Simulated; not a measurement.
Relaxation of Al(Me)H (intended: SMILES [CH3][AlH]; every atom displaced at random, sigma 0.30 A). Method: PBE/def2-TZVP, unrestricted.

Input:
```yaml
crystal:
  periodic: [false, false, false]
  atoms:
    - { symbol: Al, position_ang: [-0.1938, -1.6347, -0.4004] }
    - { symbol: C, position_ang: [0.3821, 0.6779, 0.0674] }
    - { symbol: H, position_ang: [-0.217, 0.619, 1.2632] }
    - { symbol: H, position_ang: [0.1961, 1.6583, -0.2468] }
    - { symbol: H, position_ang: [1.6179, 0.52, 0.5518] }
    - { symbol: H, position_ang: [-1.7853, -1.8404, -1.2353] }
basis:
  gaussian: { orbitals: def2-TZVP }
hamiltonian:
  xc: pbe
magnetization:
  spin_polarized: true
  initial_magnetization: 1
relax:
  f_tol: 0.004
  max_steps: 150
  escape_saddle: false
```

Output:

```
[...]
the calculation of the forces begins
reference -7690.55085664 eV, -282.6225311389 hartree; 12, 11 occupied and 80, 81 virtual orbitals, 615 factors
relax step   1: F+E_penalty+E_count = -7690.55081626 eV  Δ(F+E_penalty+E_count) = +0.000e0 eV  max|allowed force component| = 5.837e0 eV/Å  Δτ_max = 0.0000 Å  (31 SCF iters, accepted)
these checks for a lower state are left out or cut short: starts, cluster_reference, orbital_swaps, neighbouring_geometries, increment
integrals: 0.02 GiB planned
615 factors; their error is unknown
mean field: 0.23 GiB planned
mean field -7692.25129772 eV, -282.6850211961 hartree, gradient 1.0e-5 eV, S^2 0.751861; 0 other end points of the search recorded, 0 dependent functions left out
the calculation of the forces begins
reference -7692.25133854 eV, -282.6850226960 hartree; 12, 11 occupied and 80, 81 virtual orbitals, 615 factors
relax step   2: F+E_penalty+E_count = -7692.25129772 eV  Δ(F+E_penalty+E_count) = -1.700e0 eV  max|allowed force component| = 2.386e0 eV/Å  Δτ_max = 0.1953 Å  (36 SCF iters, accepted)
these checks for a lower state are left out or cut short: starts, cluster_reference, orbital_swaps, neighbouring_geometries, increment
integrals: 0.02 GiB planned
615 factors; their error is unknown
mean field: 0.24 GiB planned
mean field evaluation 32: about -7692.7534 eV, gradient 7.2e-5 eV
mean field -7692.75339173 eV, -282.7034728104 hartree, gradient 1.1e-5 eV, S^2 0.751254; 0 other end points of the search recorded, 0 dependent functions left out
the calculation of the forces begins
reference -7692.75343240 eV, -282.7034743051 hartree; 12, 11 occupied and 80, 81 virtual orbitals, 615 factors
relax step   3: F+E_penalty+E_count = -7692.75339173 eV  Δ(F+E_penalty+E_count) = -5.021e-1 eV  max|allowed force component| = 1.494e0 eV/Å  Δτ_max = 0.1970 Å  (34 SCF iters, accepted)
these checks for a lower state are left out or cut short: starts, cluster_reference, orbital_swaps, neighbouring_geometries, increment
integrals: 0.02 GiB planned
615 factors; their error is unknown
mean field: 0.24 GiB planned
mean field -7692.86293443 eV, -282.7074984305 hartree, gradient 2.8e-5 eV, S^2 0.751272; 0 other end points of the search recorded, 0 dependent functions left out
the calculation of the forces begins
reference -7692.86297475 eV, -282.7074999123 hartree; 12, 11 occupied and 80, 81 virtual orbitals, 615 factors
relax step   4: F+E_penalty+E_count = -7692.86293443 eV  Δ(F+E_penalty+E_count) = -1.095e-1 eV  max|allowed force component| = 1.973e-1 eV/Å  Δτ_max = 0.1486 Å  (29 SCF iters, accepted)
these checks for a lower state are left out or cut short: starts, cluster_reference, orbital_swaps, neighbouring_geometries, increment
integrals: 0.02 GiB planned
615 factors; their error is unknown
mean field: 0.24 GiB planned
mean field -7692.87247193 eV, -282.7078489273 hartree, gradient 1.1e-5 eV, S^2 0.751256; 0 other end points of the search recorded, 0 dependent functions left out
the calculation of the forces begins
reference -7692.87251180 eV, -282.7078503925 hartree; 12, 11 occupied and 80, 81 virtual orbitals, 615 factors
relax step   5: F+E_penalty+E_count = -7692.87247193 eV  Δ(F+E_penalty+E_count) = -9.538e-3 eV  max|allowed force component| = 2.178e-1 eV/Å  Δτ_max = 0.1031 Å  (30 SCF iters, accepted)
these checks for a lower state are left out or cut short: starts, cluster_reference, orbital_swaps, neighbouring_geometries, increment
integrals: 0.02 GiB planned
615 factors; their error is unknown
mean field: 0.24 GiB planned
mean field -7692.88028581 eV, -282.7081360819 hartree, gradient 1.9e-5 eV, S^2 0.751295; 0 other end points of the search recorded, 0 dependent functions left out
the calculation of the forces begins
reference -7692.88032561 eV, -282.7081375446 hartree; 12, 11 occupied and 80, 81 virtual orbitals, 615 factors
relax step   6: F+E_penalty+E_count = -7692.88028581 eV  Δ(F+E_penalty+E_count) = -7.814e-3 eV  max|allowed force component| = 8.332e-2 eV/Å  Δτ_max = 0.1049 Å  (29 SCF iters, accepted)
these checks for a lower state are left out or cut short: starts, cluster_reference, orbital_swaps, neighbouring_geometries, increment
integrals: 0.02 GiB planned
615 factors; their error is unknown
mean field: 0.24 GiB planned
mean field -7692.88332743 eV, -282.7082478595 hartree, gradient 1.7e-5 eV, S^2 0.751292; 0 other end points of the search recorded, 0 dependent functions left out
the calculation of the forces begins
reference -7692.88336731 eV, -282.7082493252 hartree; 12, 11 occupied and 80, 81 virtual orbitals, 615 factors
relax step   7: F+E_penalty+E_count = -7692.88332743 eV  Δ(F+E_penalty+E_count) = -3.042e-3 eV  max|allowed force component| = 2.051e-2 eV/Å  Δτ_max = 0.0325 Å  (29 SCF iters, accepted)
these checks for a lower state are left out or cut short: starts, cluster_reference, orbital_swaps, neighbouring_geometries, increment
integrals: 0.02 GiB planned
615 factors; their error is unknown
mean field: 0.24 GiB planned
mean field evaluation 64: about -7692.8948 eV, gradient 4.8e-1 eV
mean field -7692.88345032 eV, -282.7082523754 hartree, gradient 8.7e-6 eV, S^2 0.751296; 0 other end points of the search recorded, 0 dependent functions left out
the calculation of the forces begins
reference -7692.88349022 eV, -282.7082538419 hartree; 12, 11 occupied and 80, 81 virtual orbitals, 615 factors
relax step   8: F+E_penalty+E_count = -7692.88345032 eV  Δ(F+E_penalty+E_count) = -1.229e-4 eV  max|allowed force component| = 6.241e-3 eV/Å  Δτ_max = 0.0164 Å  (30 SCF iters, accepted)
these checks for a lower state are left out or cut short: starts, cluster_reference, orbital_swaps, neighbouring_geometries, increment
integrals: 0.02 GiB planned
615 factors; their error is unknown
mean field: 0.24 GiB planned
mean field -7692.88348316 eV, -282.7082535826 hartree, gradient 7.6e-6 eV, S^2 0.751298; 0 other end points of the search recorded, 0 dependent functions left out
the calculation of the forces begins
reference -7692.88352309 eV, -282.7082550497 hartree; 12, 11 occupied and 80, 81 virtual orbitals, 615 factors
relax step   9: F+E_penalty+E_count = -7692.88348316 eV  Δ(F+E_penalty+E_count) = -3.285e-5 eV  max|allowed force component| = 1.014e-2 eV/Å  Δτ_max = 0.0128 Å  (30 SCF iters, accepted)
these checks for a lower state are left out or cut short: starts, cluster_reference, orbital_swaps, neighbouring_geometries, increment
integrals: 0.02 GiB planned
615 factors; their error is unknown
mean field: 0.24 GiB planned
mean field -7692.88252386 eV, -282.7082183288 hartree, gradient 6.5e-6 eV, S^2 0.751275; 0 other end points of the search recorded, 0 dependent functions left out
the calculation of the forces begins
reference -7692.88256383 eV, -282.7082197978 hartree; 12, 11 occupied and 80, 81 virtual orbitals, 615 factors
relax step  10: F+E_penalty+E_count = -7692.88252386 eV  Δ(F+E_penalty+E_count) = +9.593e-4 eV  max|allowed force component| = 1.312e-1 eV/Å  Δτ_max = 0.0073 Å  (31 SCF iters, rejected (line search))
these checks for a lower state are left out or cut short: starts, cluster_reference, orbital_swaps, neighbouring_geometries, increment
integrals: 0.02 GiB planned
615 factors; their error is unknown
mean field: 0.24 GiB planned
mean field -7692.88349508 eV, -282.7082540205 hartree, gradient 1.1e-5 eV, S^2 0.751296; 0 other end points of the search recorded, 0 dependent functions left out
the calculation of the forces begins
reference -7692.88353501 eV, -282.7082554879 hartree; 12, 11 occupied and 80, 81 virtual orbitals, 615 factors
relax step  11: F+E_penalty+E_count = -7692.88349508 eV  Δ(F+E_penalty+E_count) = -1.192e-5 eV  max|allowed force component| = 4.961e-4 eV/Å  Δτ_max = 0.0028 Å  (23 SCF iters, accepted)
integrals: 0.02 GiB planned
615 factors; their error is unknown
mean field: 0.24 GiB planned
mean field evaluation 96: about -7692.7470 eV, gradient 3.8e0 eV
mean field -7692.88349508 eV, -282.7082540205 hartree, gradient 1.6e-5 eV, S^2 0.751296; 1 other end points of the search recorded, 0 dependent functions left out
the calculation of the forces begins
reference -7692.88353501 eV, -282.7082554879 hartree; 12, 11 occupied and 80, 81 virtual orbitals, 615 factors
Total energy: -7692.88353501 eV, -282.7082554879 hartree
Atom 0 at    -0.078938    -1.302571    -0.546878 Å, force    -0.000095     0.000231    -0.000192 eV/Å
Atom 1 at     0.379612     0.442576     0.265445 Å, force     0.000496     0.000017     0.000008 eV/Å
Atom 2 at    -0.233926     0.593636     1.170001 Å, force    -0.000460    -0.000048    -0.000129 eV/Å
Atom 3 at     0.118858     1.250471    -0.439323 Å, force    -0.000007     0.000125     0.000045 eV/Å
Atom 4 at     1.436395     0.550836     0.541664 Å, force     0.000155    -0.000085     0.000065 eV/Å
Atom 5 at    -1.622002    -1.534848    -0.991010 Å, force    -0.000088    -0.000240     0.000202 eV/Å
Dipole moment:     0.091205     0.099172     0.060970 e Å
```

Vibrations at the relaxed geometry, end of the output:

```
mean field -7692.88349018 eV, -282.7082538406 hartree, gradient 2.3e-6 eV, S^2 0.751296; 0 other end points of the search recorded, 0 dependent functions left out
the calculation of the forces begins
reference -7692.88352937 eV, -282.7082552807 hartree; 12, 11 occupied and 80, 81 virtual orbitals, 615 factors
Total energy: -7692.88353292 eV, -282.7082554109 hartree
Atom 0 at    -0.078938    -1.302571    -0.546878 Å, force    -0.000104     0.000242    -0.000178 eV/Å
Atom 1 at     0.379612     0.442576     0.265445 Å, force     0.000451     0.000001     0.000010 eV/Å
Atom 2 at    -0.233926     0.593636     1.170001 Å, force    -0.000453    -0.000040    -0.000133 eV/Å
Atom 3 at     0.118858     1.250471    -0.439323 Å, force    -0.000010     0.000121     0.000052 eV/Å
Atom 4 at     1.436395     0.550836     0.541664 Å, force     0.000176    -0.000094     0.000050 eV/Å
Atom 5 at    -1.622002    -1.534848    -0.991010 Å, force    -0.000060    -0.000230     0.000199 eV/Å
Dipole moment:     0.091206     0.099174     0.060970 e Å
Vibrations: 111.19 439.36 510.49 595.56 731.51 1146.45 1381.41 1395.33 1748.50 2948.35 3019.63 3064.04 cm⁻¹, zero-point energy 1.059558 eV
```

Outcome: the intended bonds are there; minimum. <S²> = 0.75. Bonds are judged by distance (1.2 times the sum of covalent radii, 1.32 for bridging hydrogen, 1.5 where pieces are held stiffly; atoms across a flat four-ring of two O, N, S or halogen bridges, and doubly bridged s-block atoms, are not joined).
